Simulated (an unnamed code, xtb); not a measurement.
**Relative energy of two isomers of C5H8NS+**

We compare I, `[NH3+]Cc1cccs1`, a singlet, with II, `Cc1csc[n+]1C`, a singlet. Both are isolated ions in the gas phase, relaxed with r2SCAN-D4/def2-SVP; the shapes shown needn't be the lowest conformers.

I (Å):

```xyz
15

C    -1.0877    1.7503   -0.5249
C    -1.0278    0.4424    0.1594
C    -1.7038    0.0525    1.3038
C    -1.4524   -1.2992    1.6517
C    -0.5983   -1.9216    0.7682
N    -2.1133    1.7099   -1.6762
S    -0.0766   -0.8663   -0.4817
H    -2.1786    2.6005   -2.1904
H    -1.8643    0.9689   -2.3473
H    -3.0483    1.4751   -1.3142
H    -0.1385    2.0525   -0.9919
H    -1.4244    2.5500    0.1499
H    -2.3423    0.7240    1.8846
H    -1.8736   -1.7986    2.5259
H    -0.2267   -2.9471    0.7964
```

II (Å):

```csv
atom,x (Å),y (Å),z (Å)
C,-1.4809,-0.4515,-1.2627
C,-0.0277,-0.1915,-1.4331
C,0.5854,0.5958,-2.3729
C,2.1778,-0.4421,-0.8652
C,0.5470,-1.6649,0.5177
N,0.9161,-0.7711,-0.5849
S,2.2956,0.5996,-2.1866
H,-2.0483,0.0951,-2.0258
H,-1.8354,-0.1220,-0.2729
H,-1.7129,-1.5235,-1.3681
H,0.1067,1.1722,-3.1649
H,3.0319,-0.8124,-0.2955
H,0.0208,-2.5420,0.1171
H,-0.1074,-1.1297,1.2192
H,1.4558,-1.9876,1.0372
```

Runs give these differences E(II) − E(I): GFN2-xTB −1.422 eV; HF/STO-3G −1.224 eV (at GFN2-xTB geometries); r2SCAN-D4/def2-SVP//GFN2-xTB −0.393 eV.

Problem. Estimate E(II) − E(I) at the level CCSD(T)/def2-SVP + ΔMP2/def2-TZVPP.

Solution. Calculated at CCSD(T)/def2-SVP + ΔMP2/def2-TZVPP: E(II) − E(I) = −0.352 eV, so structure II lies lower.

How the difference moves with the method:

| level | geometry | E(II) − E(I) (eV) | departure from the last row (eV) | job, with rough time for the two |
| --- | --- | --- | --- | --- |
| GFN2-xTB | GFN2-xTB | −1.422 | −1.070 | optimisation |
| HF/STO-3G | GFN2-xTB | −1.224 | −0.872 | single point, 0.48 s |
| r2SCAN-D4/def2-SVP//GFN2-xTB | GFN2-xTB | −0.393 | −0.041 | single point, 4.4 s |
| r2SCAN-D4/def2-SVP | r2SCAN-D4/def2-SVP | −0.370 | −0.019 | optimisation, 39 s |
| HF/def2-SVP | r2SCAN-D4/def2-SVP | −0.346 | +0.006 | part of the CCSD(T) run |
| MP2/def2-SVP | r2SCAN-D4/def2-SVP | −0.363 | −0.012 | part of the CCSD(T) run |
| CCSD(T)/def2-SVP | r2SCAN-D4/def2-SVP | −0.419 | −0.068 | single point |
| CCSD(T)/def2-SVP + ΔMP2/def2-TZVPP | r2SCAN-D4/def2-SVP | −0.352 |  | single point, 77 s |

As drawn, II has 2 C∷N, 3 C–H in place of 2 C∷C, 3 N–H (∷ is an aromatic bond).

None of the levels shown reverses the order. The largest departure from CCSD(T)/def2-SVP + ΔMP2/def2-TZVPP is that of GFN2-xTB, 1.070 eV. The last row adds to CCSD(T) the change of the MP2 difference between the two basis sets, here +0.068 eV.

With thermal terms from frequencies at re-optimised GFN2-xTB minima (ideal gas, soft modes damped towards free rotors, one conformer each, 298.15 K, 1 atm): the zero-point term adds −0.021 eV; ΔH is −0.370 and ΔG −0.363 eV.

The correlated steps freeze 11 core orbitals. Codes used: unnamed code, xtb 6.7.1; the last row on 4 threads of Arm Neoverse V1 on a shared host.
